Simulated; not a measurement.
All-electron atom: Lr2+ in [Rn] 5f14 7s1. Method: non-relativistic Kohn-Sham, exchange-only B88, spin-polarised, spherical densities, point nucleus; open shells are filled with parallel spins first (spin-orbit coupling, left out, can overturn this in heavy ions); relativity is left out, which matters for an element this heavy; computed with a radial shooting solver on a logarithmic mesh with Libxc functionals.

Radial electron density D(r) = 4 pi r^2 rho(r):

```
   r/bohr * D(r) (the largest magnitude, 195, reaches the edge; | marks zero)
 0.002387 |         *
 0.002801 |           *
 0.003287 |              *
 0.003857 |                  *
 0.004527 |                      *
 0.005312 |                          *
 0.006234 |                             *
 0.007315 |                                 *
 0.008585 |                                   *
 0.009994 |                                     *
  0.01173 |                                     *
  0.01376 |                                    *
  0.01615 |                                   *
  0.01895 |                                  *
  0.02224 |                                    *
   0.0261 |                                       *
  0.03063 |                                             *
  0.03594 |                                                  *
  0.04218 |                                                      *
   0.0495 |                                                      *
  0.05809 |                                                  *
  0.06817 |                                               *
  0.07936 |                                                *
  0.09313 |                                                   *
   0.1093 |                                                      *
   0.1282 |                                                    *
   0.1505 |                                             *
   0.1766 |                                       *
   0.2073 |                                      *
   0.2432 |                                         *
   0.2854 |                                        *
   0.3349 |                              *
   0.3931 |                   *
   0.4613 |              *
   0.5413 |               *
   0.6302 |                *
   0.7395 |             *
   0.8678 |         *
    1.018 |      *
    1.195 |    *
    1.402 |   *
    1.646 | *
    1.931 |*
    2.266 |*
     2.66 *
    3.121 *
    3.663 *
    4.264 *
    5.004 *
    5.872 *
    6.891 *
    8.087 *
     9.49 *
```

D(r) has 5 maxima, at r = 0.0111, 0.0453, 0.112, 0.253, 0.610 bohr, and minima at 0.0185, 0.0733, 0.191, 0.480 bohr, inside which lie 1.89, 11.38, 31.49, 61.98 electrons.

Run time: the calculation behind this took 0.51 s of wall time on one thread (processor not recorded).
